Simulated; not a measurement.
The gradient vanishes at this geometry of C2H7FSi.

```xyz
11

Si     0.0151     0.7605    -0.0603
C      1.4871    -0.4167    -0.3564
F      1.6917    -1.2303     0.7834
C     -1.5430    -0.2047     0.3499
H     -0.1540     1.5606    -1.3184
H      0.3683     1.6963     1.0534
H      2.4217     0.1365    -0.5489
H      1.3080    -1.0846    -1.2166
H     -2.3807     0.4738     0.5648
H     -1.3774    -0.8356     1.2347
H     -1.8367    -0.8560    -0.4858
```
Charge 0, spin multiplicity 1.

Q: Is this stationary point a minimum or a saddle point for PBE/def2-TZVP, restricted as run? Give the evidence from the Hessian.

A: Minimum. Modes (cm⁻¹): 83, 134, 174, 270, 466, 575 (the lowest ones). Another start of this set ends 57.9 kcal/mol lower at this level (C[SiH](C)F; Cs).
